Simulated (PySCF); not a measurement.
Run record: geometry optimisation, Mo(NCO)F5 (`O=C=[N][Mo]([F])([F])([F])([F])[F]`).

Method: PBE0-D3(BJ)/def2-SVP geometry optimisation, gas phase, def2 core potentials past Kr (PySCF 2.14.0). Start geometry: GFN2-xTB. The input is one job of a driver script: a line of settings, then coordinates in Å.

Input:
```
{"job": {"xc": "PBE0", "basis": "def2-SVP", "d3": "d3bj", "grid": 1, "maxiter": 30, "shake": 0.03, "kind": "geom"}, "charge": 0, "multiplicity": 1}
Mo     0.060920    -0.075650    -0.793520
N     -0.016420    -0.022210     1.065610
C     -0.059470    -0.012410     2.248420
O      0.100620     0.003370     3.412320
F     -0.008870    -0.005650    -2.610200
F      1.735170     0.017110    -0.853980
F     -1.718940    -0.009170    -0.847240
F      0.038370     1.764860    -0.850430
F      0.001350    -1.729690    -0.796640
```

Output:
```
step   0  E = -734.45952986  max force = 0.169883
step   1  E = -734.50602322  max force = 0.039824
step   2  E = -734.50744760  max force = 0.021267
step   3  E = -734.51083341  max force = 0.004725
step   4  E = -734.51106260  max force = 0.002869
step   5  E = -734.51081951  max force = 0.003402
step   6  E = -734.51110606  max force = 0.002309
step   7  E = -734.51114382  max force = 0.000626
step   8  E = -734.51110659  max force = 0.001432
step   9  E = -734.51114489  max force = 0.000630
step  10  E = -734.51115259  max force = 0.000292
optimisation converged
```

Energies in Eh; «max force» is the largest Cartesian gradient component in Eh/bohr.

Task: How much energy does the optimisation release, in eV?

Result: E(step 0) − E(last step) = 0.051623 Eh, which is 1.405 eV.

Task: At which steps does the energy rise by more than 1e-5 Eh?

Result: At steps 5 (+0.24 mEh) and 8 (+0.04 mEh).

Main results: final energy -734.51115 Eh after 10 steps; dipole 2.32 D.

Task: Give the final coordinates.

Result: 0.088 Å rms from the input after alignment:
```
atom  x, y, z in Å
Mo1    0.0210   -0.0125   -0.8160
N2     0.0217   -0.0058    1.0895
C3     0.0035    0.0037    2.3056
O4    -0.0133    0.0125    3.4615
F5     0.0105   -0.0163   -2.6447
F6     1.8461   -0.0142   -0.8684
F7    -1.8047   -0.0113   -0.8560
F8     0.0244    1.8129   -0.8544
F9     0.0235   -1.8383   -0.8428
```

Time: 1.8 min wall; peak memory 0.55 GiB. Hardware: one thread, Arm Neoverse V2 (aarch64), no GPU (shared host).
Labels such as C1 count atoms from 1, the log's own numbers from 0.
